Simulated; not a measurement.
The numbers below are computed, except where a source is named.
Neutral radium, [Rn] 7s2. Code: a radial shooting solver on a logarithmic mesh with Libxc functionals. Model: non-relativistic Kohn-Sham, exchange-only LDA, spin-polarised, spherical densities, point nucleus. Every spin shell is full or empty, so the densities are truly spherical. Functionals are evaluated on that one density, not self-consistently. Rank these exchange functionals by their error against the exact value of the orbitals, and give that value: LDA, PW91, OPTX, WC, AM05, G96, EV93, APBE, revTPSS, SCAN, Tao-Mo.

Answer. Exact: -401.127 hartree. From best to worst, with 100 (|E| - |E exact|)/|E exact| (equal figures are ties): SCAN +0.01, PW91 +0.01, APBE +0.19, G96 +0.43, EV93 -0.58, WC -0.63, Tao-Mo -0.87, revTPSS -0.93, OPTX +1.96, AM05 -3.50, LDA -3.68.

The run behind this needed 0.41 s on one thread (processor not recorded).
